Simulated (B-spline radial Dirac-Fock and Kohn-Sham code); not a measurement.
**Conversion-electron coefficients: Fm, 49.5 keV**

Z = 100 (fermium), transition energy 49.5 keV. Method: a Dirac-Hartree-Slater potential of the neutral atom with a Latter tail (no hole, which puts coefficients of high multipoles low close above an edge), finite nucleus with surface currents. Computed with a radial B-spline solver. The K shell is not open to conversion at this energy. Subshells that would emit electrons below 1 keV are left out.

Input file task.json (cfg lists n, l and occupation; rrms is the nuclear radius in fm):

```json
{"items": [{
  "Z": 100,
  "q": 0,
  "cfg": [[1, 0, 2], [2, 0, 2], [2, 1, 6], [3, 0, 2], [3, 1, 6], [3, 2, 10], [4, 0, 2], [4, 1, 6], [4, 2, 10], [4, 3, 14], [5, 0, 2], [5, 1, 6], [5, 2, 10], [5, 3, 12], [6, 0, 2], [6, 1, 6], [7, 0, 2]],
  "A": 257,
  "rrms": 5.8852,
  "do": "conversion",
  "gamma": [49.5],
  "edges": {"L1": 27619.22, "L2": 26792.77, "L3": 20893.04, "M1": 7179.71, "M2": 6784.93, "M3": 5392.11, "M4": 4760.33, "M5": 4491.54, "N1": 1925.93, "N2": 1739.42, "N3": 1359.21, "N4": 1061.41, "N5": 993.46, "N6": 599.63, "N7": 580.56, "O1": 445.89, "O2": 367.88, "O3": 268.68, "O4": 153.36, "O5": 138.57, "P1": 64.3}
}]}
```

Command: `python xray2_run.py task.json out`

```
subshell  electron energy (keV)        E1       E2        M2      M3        M5
      L1                  21.88     0.187     12.7      1710   20900  1.27e+06
      L2                  22.71     0.263      303       113    1200     86700
      L3                  28.61     0.267      229       748  110000  7.23e+07
      M1                  42.32    0.0484     4.15       501    9560  2.26e+06
      M2                  42.72    0.0534     84.3      42.0     734    179000
      M3                  44.11    0.0587     67.1       229   38300  5.26e+07
      M4                  44.74    0.0116     1.14      4.56     534  1.00e+06
      M5                  45.01    0.0130    0.557     0.160     819  2.62e+07
      N1                  47.57    0.0139     1.27       148    3090    939000
      N2                  47.76    0.0144     24.1      12.7     246     76200
      N3                  48.14    0.0158     19.2      66.3   11400  1.84e+07
      N4                  48.44   0.00338    0.362      1.51     185    395000
      N5                  48.51   0.00378    0.167    0.0515     276  9.63e+06
      N6                  48.90  0.000134  0.00387   0.00142   0.998     29700
      N7                  48.92  0.000156  0.00413  0.000576  0.0317    136000
   total                            0.968      761      3650  202000  1.94e+08
```

Problem. For a pure E1 transition, what fraction of decays emits a photon?

Solution. 1/(1 + α) = 0.508 with the total α = 0.968; the total includes the outer subshells that are not listed.
